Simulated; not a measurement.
C2H4S, SMILES `[CH2]S[CH2]` (charge 0, multiplicity 1).

Cartesian coordinates (Å):
SMILES: [CH2]S[CH2]
```xyz
7

C      1.3594     0.1082    -0.1655
S      0.0891    -0.8799     0.0567
C     -1.3556    -0.1464     0.1777
H      1.2787     1.1823    -0.2322
H      2.3157    -0.3817    -0.2446
H     -2.1956    -0.8049     0.3243
H     -1.4917     0.9224     0.1186
```
Charge 0, multiplicity 1.

Give the natural occupations of the active orbitals, the CASSCF energy and the corrected energy for frozen-core fic-MRCISD+Q@CASSCF(6e,6o)/cc-pVTZ // B3LYP-D3(BJ)/def2-TZVP.


- natural occupations: 1.98, 1.98, 1.84, 0.17, 0.02, 0.01
- CASSCF energy: -475.6036 Ha
- corrected energy: -476.1023 Ha
- weight of the reference: 0.875
